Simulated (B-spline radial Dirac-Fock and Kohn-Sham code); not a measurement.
# Magnetic form factor of the 6d shell of Mt

System: neutral meitnerium, configuration [Rn] 5f14 6d8 7s1 (not the ground configuration).

These are calculated numbers from a B-spline atomic structure program; the model is Dirac-Fock orbitals of the configuration average with a finite nucleus. ⟨j_K⟩ is the integral of the 6d radial density with the spherical Bessel function j_K(4πsr), s = sin θ/λ.

| s (Å⁻¹) | ⟨j0⟩ | ⟨j2⟩ | ⟨j4⟩ |
| --- | --- | --- | --- |
| 0 | 1.0000 | 0.0000 | 0.0000 |
| 0.05 | 0.9157 | 0.0330 | 0.0005 |
| 0.1 | 0.7076 | 0.1072 | 0.0068 |
| 0.15 | 0.4658 | 0.1768 | 0.0239 |
| 0.2 | 0.2581 | 0.2139 | 0.0492 |
| 0.25 | 0.1107 | 0.2158 | 0.0753 |
| 0.3 | 0.0218 | 0.1921 | 0.0958 |
| 0.35 | -0.0219 | 0.1550 | 0.1078 |
| 0.4 | -0.0357 | 0.1146 | 0.1109 |
| 0.45 | -0.0323 | 0.0774 | 0.1064 |
| 0.5 | -0.0210 | 0.0466 | 0.0965 |
| 0.6 | 0.0040 | 0.0077 | 0.0685 |
| 0.7 | 0.0184 | -0.0063 | 0.0403 |
| 0.8 | 0.0209 | -0.0060 | 0.0187 |
| 0.9 | 0.0163 | -0.0002 | 0.0054 |
| 1 | 0.0095 | 0.0056 | -0.0009 |
| 1.1 | 0.0036 | 0.0094 | -0.0023 |
| 1.2 | -0.0004 | 0.0107 | -0.0010 |
| 1.4 | -0.0023 | 0.0081 | 0.0036 |
| 1.6 | -0.0001 | 0.0035 | 0.0063 |

Radial moments of the shell: ⟨r²⟩ = 4.819, ⟨r⁴⟩ = 45.81, ⟨r⁶⟩ = 824.6 in powers of bohr.
